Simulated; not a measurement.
`BCS[SiH2][SiH3]` + `C[NH][ZnH]` → `B[N](C)[ZnH]` + `CS[SiH2][SiH3]`  (ligand exchange at a B–C bond)

Gas-phase electronic energies from the program, PBE0-D4/def2-TZVP geometries. CCSD(T)/CBS adds triple-zeta CCSD(T) − MP2 to the extrapolated MP2 energy (def2 sets, frozen cores). Functionals use def2-TZVPP. Scalar relativity is left out up to krypton. Each species was taken in one conformer, which may not be the lowest.

```tsv
level	ΔE (kJ/mol)
ωB97M-V	-160.9
MP2/def2-TZVPP	-167.0
```

Q: What does CCSD(T)/CBS give? (An estimate is asked.)

A: The calculation gave: -161.4 kJ/mol. The listed levels differ from it by 0.5, -5.6 kJ/mol.

Largest T1 diagnostic among the species: 0.016.

In def2-TZVPP, CCSD(T) changes the Hartree–Fock value by −9.9 kJ/mol (the triples alone add −2.8 kJ/mol) and MP2 by −9.9 kJ/mol.

CCSD(T)/CBS has its own doubt, a few kJ/mol, so smaller differences from it don't rank the levels.

Wall times of runs on species here: CCSD(T)/def2-TZVPP single point (2 runs), 2.2 to 14 min each. They ran on 4 threads of Arm Neoverse V1. Shared hosts; development build.
